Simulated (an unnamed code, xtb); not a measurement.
Relative energy of two structures of CH4MgNO−

Structure a is a singlet given by its coordinates and structure b is a singlet given by its coordinates. Both are isolated ions in the gas phase, relaxed with PBE0-D3(BJ)/def2-SVPD.

a (Å):

```xyz
8

C     0.0805    0.4897    1.7394
Mg   -0.2966    1.6487   -1.0633
N    -0.2793    1.5197    0.9737
O     0.0885    0.4190    2.9742
H     0.4077   -0.3961    1.1395
H    -0.8529    3.2294   -1.6790
H    -0.5678    2.2983    1.5652
H     0.2319    0.2045   -1.9600
```

Close contacts (Å): C1–N3 1.33, C1–O4 1.24, Mg2–N3 2.04, C1–H5 1.12, Mg2–H6 1.79, Mg2–H8 1.78, N3–H7 1.02.

b (Å):

```yaml
atoms:
  - { symbol: C, position_ang: [0.6660, 0.1189, 0.2809] }
  - { symbol: Mg, position_ang: [1.2577, 2.6567, 1.7805] }
  - { symbol: N, position_ang: [1.8230, -0.4347, 0.1865] }
  - { symbol: O, position_ang: [0.3168, 1.2370, 0.8305] }
  - { symbol: H, position_ang: [3.0166, 2.4723, 2.0036] }
  - { symbol: H, position_ang: [-0.1745, -0.4453, -0.1798] }
  - { symbol: H, position_ang: [2.5162, 0.1683, 0.6424] }
  - { symbol: H, position_ang: [0.2143, 3.9920, 2.3190] }
```

Close contacts (Å): C1–N3 1.29, C1–O4 1.29, Mg2–O4 1.95, C1–H6 1.11, Mg2–H5 1.78, Mg2–H8 1.78, N3–H7 1.03.

Energies in hartree; the thermal terms are from PBE0-D3(BJ)/def2-SVPD harmonic frequencies (ideal gas, rigid rotor, one conformer each, 298.15 K, 1 atm) and include the zero-point energy:

```
                               a           b
E, CCSD(T)/def2-SVPD  −369.599674  −369.593294
    E, MP2/def2-SVPD  −369.549922  −369.542434
  E, MP2/def2-TZVPPD  −370.072804  −370.066496
   zero-point energy     0.045129     0.045020
        H(298 K) − E     0.052188     0.052179
        G(298 K) − E     0.016176     0.015494
```

Problem. Correct the CCSD(T) difference for the basis set by the MP2 change, then work out ΔE, ΔE₀, ΔH and ΔG for a → b in kJ/mol (1 Eh = 2625.50 kJ/mol) and the equilibrium ratio [b]/[a].

Solution. 1. Differences b − a: CCSD(T) +0.006380, MP2 in the small set +0.007488, MP2 in the large set +0.006308 Eh.
2. ΔE = +0.006380 + (+0.006308 − (+0.007488)) = +0.005200 Eh = +13.65 kJ/mol.
3. ΔE₀ = ΔE + ΔZPE = +0.005200 + (−0.000109) Eh = +13.37 kJ/mol.
4. ΔH = ΔE + (−0.000009) Eh = +13.63 kJ/mol.
5. ΔG = ΔE + (−0.000682) Eh = +11.86 kJ/mol, so ΔS = (ΔH − ΔG)/T = +5.9 J/(mol K).
6. kT = 0.9442 mEh, so K = [b]/[a] = exp(−ΔG/kT) = exp(−4.79) ≈ 0.0084.

Structure a is favoured at this temperature. An error of 4 kJ/mol in ΔG would change K by a factor of 5. Mirror images and further conformers aren't counted.

Other levels gave ΔE = +21.6 (PBE0-D3(BJ)/def2-SVPD); +17.1 (HF/def2-SVPD); +19.7 (MP2/def2-SVPD); +16.8 (CCSD(T)/def2-SVPD) kJ/mol. The correlated steps freeze 4 core orbitals; the last core shell of Mg is correlated, in a basis made for valence electrons. Programs: unnamed code.
